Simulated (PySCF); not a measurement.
Screening by computed properties: pick the candidate that meets the target.

All species are isolated and taken at one optimised geometry, non-relativistic unless stated. Electronic properties by PySCF.

The conformers computed, where there is a choice (atom-mapped SMILES and torsion angles):
- `[O:1]=[C:2]=[P:3][CH2:4][SiH3:5]`: C2–P3–C4–Si5 -62°
- `[CH3:1][O:2][C:3](=[O:4])[CH:5]([C:6]([F:7])([F:8])[F:9])[C:10]([F:11])([F:12])[F:13]`: C1–O2–C3–O4 1°, O2–C3–C5–C6 61°, C3–C5–C6–F7 165°, C3–C5–C10–F11 71°

The conformers of `C[N+]1(C)[AlH2-][CH2]C[C@@H]1B(F)F` aren't listed.

Question: Wanted: lowest triplet excitation (Tamm–Dancoff) between 5 eV and 5.7 eV (TDA CAM-B3LYP/def2-SVPD) and HOMO energy below -8 eV (CAM-B3LYP/def2-SVPD), at PBE0-D3(BJ)/def2-SVP geometries. Which candidate meets both?
A. `COC(=O)C(C(F)(F)F)C(F)(F)F`
B. `C[N+]1(C)[AlH2-][CH2]C[C@@H]1B(F)F`
C. `O=C=PC[SiH3]`
D. `S(Cl)(=O)(Cl)=O`

Answer: A. Computed values:
```csv
species,lowest triplet excitation (Tamm–Dancoff),HOMO energy
O=C=PC[SiH3],2.32 eV,-7.74 eV
S(Cl)(=O)(Cl)=O,4.26 eV,-11.49 eV
COC(=O)C(C(F)(F)F)C(F)(F)F,5.32 eV,-10.59 eV
C[N+]1(C)[AlH2-][CH2]C[C@@H]1B(F)F,6.03 eV,-8.34 eV
```

Cost: 4 timed runs behind this (TDDFT CAM-B3LYP/def2-SVPD; inputs of 5 to 23 atoms) took 52 s to 5.6 min of wall time each, on 1 to 2 threads of various Arm Neoverse and Intel Xeon processors. The hosts were shared with other jobs, which can slow a run.
